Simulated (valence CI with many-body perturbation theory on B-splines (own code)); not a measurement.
## Forbidden lines of Rf⁸⁸⁺

Level of theory: valence CI with perturbative core correlation (CI+MBPT): six valence electrons over a frozen Dirac-Fock core [Ne], radial functions for each j: 9 s, 9 p, 8 d, 6 f, 3 g, 1 h, with the one-electron correlation potential Σ1, the two-electron term Σ2, the three-electron term Σ3, Breit, model QED; selected CI, second order for the rest, scaled by the run's own slope (own B-spline code, finite nucleus).

The last digits are not significant, and no measured levels were compared; by estimate large intervals hold to a few tenths of a per cent, small ones and those within an open d or f shell to about a per cent. Among the levels kept, up to 1400 cm⁻¹ of a level comes from second order outside the variational space, and about a tenth of that is noise between levels of different J, which matters for small intervals.

Lines 1 to 40 of 40 in falling wavelength, among levels below 2737.5 eV, chosen from the decays that carry over 1 % of a level's rate. Wavelengths and rates use the calculated energies. Electric multipoles are in the length gauge with retardation, E1 and E2 with the static RPA response of the core. M1 uses the relativistic operator with retardation. Weak lines are less certain than strong ones. Lines between different terms over intervals too small for the method are left out, as are lines whose strength nearly cancels. The highest levels of a list are the least certain.

Levels are named by their leading jj configuration (3d3/2^4 stands for four electrons in 3d with j = 3/2), which in mixed levels can hold well under half, so a name can repeat and another be missing. Letters in brackets count levels of one name in rising energy.

```tsv
λ vac (Å)	Upper	Lower	Type	A (s⁻¹)	Branch %
20430	(3s^2 3p1/2^2 3p3/2 3d3/2) J=0	(3s^2 3p1/2^2 3p3/2 3d3/2) J=1	M1	3.61e+00	80.6
825.1	(3s^2 3p1/2^2 3p3/2 3d3/2) J=0	(3s^2 3p1/2^2 3p3/2 3d3/2) J=2	E2	5.30e-01	11.8
399.1	(3s^2 3p1/2^2 3p3/2^2) J=0	(3s^2 3p1/2^2 3p3/2^2) J=2	E2	2.81e+01	100.0
33.00	(3s^2 3p1/2^2 3p3/2 3d5/2) J=4	(3s^2 3p1/2^2 3p3/2 3d3/2) J=3	M1	3.01e+08	99.7
32.41	(3s^2 3p1/2^2 3p3/2 3d3/2) J=0	(3s^2 3p1/2^2 3p3/2^2) J=2	M2	3.37e-01	7.5
6.575	(3s^2 3p1/2 3p3/2^2 3d5/2) J=4 [a]	(3s^2 3p1/2^2 3p3/2 3d5/2) J=3	M1	1.84e+10	29.8
6.572	(3s^2 3p1/2 3p3/2^2 3d5/2) J=3	(3s^2 3p1/2^2 3p3/2 3d5/2) J=3	M1	7.50e+09	10.2
6.535	(3s^2 3p1/2 3p3/2^2 3d5/2) J=0	(3s^2 3p1/2^2 3p3/2 3d5/2) J=1	M1	9.91e+09	1.1
6.513	(3s^2 3p1/2 3p3/2^2 3d5/2) J=4 [b]	(3s^2 3p1/2^2 3p3/2 3d5/2) J=3	M1	4.24e+09	10.9
6.513	(3s^2 3p1/2 3p3/2^2 3d5/2) J=4 [b]	(3s^2 3p1/2^2 3p3/2 3d5/2) J=3	E2	4.86e+08	1.2
6.501	(3s^2 3p1/2 3p3/2^2 3d5/2) J=5	(3s^2 3p1/2^2 3p3/2 3d5/2) J=3	E2	2.00e+09	5.6
6.483	(3s^2 3p1/2 3p3/2^2 3d5/2) J=3	(3s^2 3p1/2^2 3p3/2 3d5/2) J=2	M1	2.96e+10	40.2
6.464	(3s^2 3p1/2 3p3/2^2 3d3/2) J=2 [a]	(3s^2 3p1/2^2 3p3/2 3d3/2) J=1	M1	9.23e+09	4.7
6.463	(3s^2 3p1/2 3p3/2^3) J=1	(3s^2 3p1/2^2 3p3/2^2) J=0	M1	1.98e+10	22.7
6.462	(3s^2 3p1/2 3p3/2^2 3d3/2) J=2 [a]	(3s^2 3p1/2^2 3p3/2 3d3/2) J=3	M1	7.93e+09	4.0
6.458	(3s^2 3p1/2 3p3/2^2 3d5/2) J=2	(3s^2 3p1/2^2 3p3/2 3d5/2) J=1	M1	3.24e+10	19.6
6.456	(3s^2 3p1/2 3p3/2^2 3d3/2) J=0	(3s^2 3p1/2^2 3p3/2 3d3/2) J=1	M1	5.97e+10	58.2
6.436	(3s^2 3p1/2 3p3/2^2 3d5/2) J=4 [a]	(3s^2 3p1/2^2 3p3/2 3d5/2) J=4	M1	4.05e+10	65.6
6.436	(3s^2 3p1/2 3p3/2^2 3d5/2) J=4 [a]	(3s^2 3p1/2^2 3p3/2 3d5/2) J=4	E2	1.28e+09	2.1
6.433	(3s^2 3p1/2 3p3/2^2 3d5/2) J=3	(3s^2 3p1/2^2 3p3/2 3d5/2) J=4	M1	1.41e+10	19.1
6.433	(3s^2 3p1/2 3p3/2^2 3d5/2) J=3	(3s^2 3p1/2^2 3p3/2 3d5/2) J=4	E2	1.96e+09	2.7
6.426	(3s^2 3p1/2 3p3/2^2 3d3/2) J=3 [a]	(3s^2 3p1/2^2 3p3/2 3d3/2) J=3	M1	3.59e+10	3.4
6.425	(3s^2 3p1/2 3p3/2^2 3d5/2) J=4 [b]	(3s^2 3p1/2^2 3p3/2 3d5/2) J=2	E2	2.91e+09	7.5
6.421	(3s^2 3p1/2 3p3/2^3) J=2	(3s^2 3p1/2^2 3p3/2^2) J=0	E2	1.79e+09	2.1
6.416	(3s^2 3p1/2 3p3/2^2 3d3/2) J=2 [a]	(3s^2 3p1/2^2 3p3/2 3d3/2) J=2	M1	3.13e+10	15.8
6.408	(3s^2 3p1/2 3p3/2^2 3d3/2) J=0	(3s^2 3p1/2^2 3p3/2 3d3/2) J=2	E2	1.84e+09	1.8
6.398	(3s^2 3p1/2 3p3/2^2 3d3/2) J=4	(3s^2 3p1/2^2 3p3/2 3d3/2) J=3	M1	1.00e+10	56.2
6.398	(3s^2 3p1/2 3p3/2^2 3d3/2) J=4	(3s^2 3p1/2^2 3p3/2 3d3/2) J=3	E2	4.59e+09	25.8
6.393	(3s^2 3p1/2 3p3/2^2 3d5/2) J=1	(3s^2 3p1/2^2 3p3/2 3d5/2) J=2	M1	4.05e+10	4.0
6.376	(3s^2 3p1/2 3p3/2^2 3d5/2) J=4 [b]	(3s^2 3p1/2^2 3p3/2 3d5/2) J=4	M1	7.28e+09	18.7
6.376	(3s^2 3p1/2 3p3/2^2 3d5/2) J=4 [b]	(3s^2 3p1/2^2 3p3/2 3d5/2) J=4	E2	2.71e+09	7.0
6.365	(3s^2 3p1/2 3p3/2^2 3d5/2) J=5	(3s^2 3p1/2^2 3p3/2 3d5/2) J=4	M1	1.01e+10	28.3
6.365	(3s^2 3p1/2 3p3/2^2 3d5/2) J=5	(3s^2 3p1/2^2 3p3/2 3d5/2) J=4	E2	4.14e+09	11.6
6.360	(3s^2 3p1/2 3p3/2^3) J=1	(3s^2 3p1/2^2 3p3/2^2) J=2	M1	5.14e+10	59.0
6.360	(3s^2 3p1/2 3p3/2^3) J=1	(3s^2 3p1/2^2 3p3/2^2) J=2	E2	4.69e+09	5.4
6.353	(3s^2 3p1/2 3p3/2^2 3d3/2) J=4	(3s^2 3p1/2^2 3p3/2 3d3/2) J=2	E2	2.00e+09	11.3
6.319	(3s^2 3p1/2 3p3/2^3) J=2	(3s^2 3p1/2^2 3p3/2^2) J=2	M1	3.09e+10	35.5
6.319	(3s^2 3p1/2 3p3/2^3) J=2	(3s^2 3p1/2^2 3p3/2^2) J=2	E2	6.66e+09	7.6
6.311	(3s^2 3p1/2 3p3/2^2 3d5/2) J=2	(3s^2 3p1/2^2 3p3/2 3d5/2) J=2	M1	6.95e+09	4.2
6.264	(3s^2 3p1/2 3p3/2^2 3d5/2) J=2	(3s^2 3p1/2^2 3p3/2 3d5/2) J=4	E2	3.94e+09	2.4
```

The run behind this took 7.5 min on one thread of Intel Xeon at 2.3 GHz. The host was shared with other jobs, which can slow a run.
